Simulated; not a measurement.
Exchange energies: the exact (Fock) value of the Kohn-Sham orbitals and density-functional approximations, in hartree. Species: Pb2+ [Hg]; Fm47+ [Kr] 4d10 4f7; Fe3+ [Ar] 3d5. Method: non-relativistic Kohn-Sham, exchange-only PBE, spin-polarised, spherical densities, point nucleus; computed with a radial shooting solver on a logarithmic mesh with Libxc functionals. Every spin shell is full or empty, so the densities are truly spherical. Functionals are evaluated on that one density, not self-consistently.

| functional | Pb2+ | Fm47+ | Fe3+ |
|---|---|---|---|
| exact | -358.586 | -414.516 | -53.6085 |
| LDA | -345.09 | -397.41 | -50.114 |
| B88 | -358.81 | -414.22 | -53.646 |
| PBEsol | -352.20 | -406.26 | -52.054 |
| revPBE | -357.66 | -413.00 | -53.523 |
| PW91 | -358.74 | -414.00 | -53.602 |
| WC | -356.37 | -411.10 | -52.970 |
| SOGGA | -352.18 | -406.20 | -52.038 |
| G96 | -360.25 | -415.95 | -53.755 |
| APBE | -359.44 | -414.91 | -53.887 |
| TPSS | -357.03 | -412.25 | -53.657 |
| r2SCAN | -357.93 | -413.29 | -53.620 |
| Tao-Mo | -355.59 | -410.56 | -53.379 |
| MVS | -358.85 | -414.28 | -53.589 |

Cost: 3 timed runs behind this took 0.13 to 0.27 s of wall time each, on one thread (processor not recorded).
